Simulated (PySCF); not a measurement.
Constitutional and geometric isomers with formula C2H8OSi. Gas-phase values, no solvent. One relaxed conformer stands for each flexible species; it need not be the lowest. Strings in code marks are SMILES.

Computed with PBE-D3(BJ)/def2-TZVP // r2SCAN-D4/def2-TZVP (PySCF). Excitations are Tamm–Dancoff values on a coarser integration grid. The basis has no diffuse functions, so Rydberg states are missing or too high.

```
species                                                     HOMO (eV)  S1 excitation (TDA) (eV)
----------------------------------------------------------  ---------  ------------------------
`C[C@@H](O)[SiH3]` (Si–C–O–H torsion 178°)                          ?                         ?
`C[SiH2]CO` (C–Si–C–O torsion 173°, Si–C–O–H torsion -54°)      -5.89                      5.70
`[SiH3]CCO` (H–O–C–C torsion -62°, O–C–C–Si torsion -49°)       -6.41                      6.28
`C[SiH](C)O` (C–Si–O–H torsion 68°)                             -6.72                      6.74
```

Problem. Fill in the missing entries.

Solution. 
- `C[C@@H](O)[SiH3]` (Si–C–O–H torsion 178°), HOMO (eV): -6.36
- `C[C@@H](O)[SiH3]` (Si–C–O–H torsion 178°), S1 excitation (TDA) (eV): 6.19
